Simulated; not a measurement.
Problem. Species: Es+. Configuration: [Rn] 5f11 7s0.75 6d0.25 (fractional occupations, a model configuration). Calculated with a radial shooting solver on a logarithmic mesh with Libxc functionals: scalar-relativistic Kohn-Sham, r2SCAN, spin-polarised, spherical densities, finite nucleus; open shells are filled with parallel spins first (spin-orbit coupling, left out, can overturn this in heavy ions); meta-GGA in the generalised Kohn-Sham scheme; Fermi nuclear charge, rms radius 5.85 fm (estimated from 0.836 A^(1/3) + 0.57 fm). Some entries of the table are withheld. Estimate them.

orbital  occ.  eigenvalue (Ry)  <1/r> (bohr^-1)
1s up       1        -10226.78            140.8
1s down     1        -10226.78            140.8
2s up       1        -1971.308            33.28
2s down     1        -1971.308            33.28
2p up       3        -1591.832            26.56
2p down     3        -1591.832            26.56
3s up       1        -510.7006            12.18
3s down     1        -510.6576            12.18
3p up       3        -406.8240            10.32
3p down     3        -406.7781            10.32
3d up       5        -326.4279            9.471
3d down     5        -326.3926            9.472
4s up       1        -136.4565            5.332
4s down     1        -136.4365            5.330
4p up       3        -102.5309            4.600
4p down     3        -102.5189            4.599
4d up       5        -71.74944            4.147
4d down     5        -71.73375            4.147
4f up       7        -40.47816            3.804
4f down     7        -40.44300            3.804
5s up       1        -31.65067            2.444
5s down     1        -31.53534            2.450
5p up       3        -20.89700            2.085
5p down     3        -20.73777            2.090
5d up       5        -10.41029            1.753
5d down     5        -10.22164            1.757
6s up       1         -4.89204            1.039
6s down     1         -4.74816            1.029
6p up       3         -2.38316           0.7965
6p down     3         -2.28422           0.7897
5f up       7         -0.88216            1.182
7s up    0.75              (1)           0.3489
5f down     4         -0.70700            1.168
7s down     0              (2)           0.3450
6d up    0.25         -0.46896           0.4285
6d down     0         -0.37699           0.4230
7p up       0         -0.37423           0.2585

Solution. 
(1) 7s up eigenvalue (Ry): -0.71096
(2) 7s down eigenvalue (Ry): -0.58627

The calculation behind this took 0.41 s of wall time on one thread (processor not recorded).
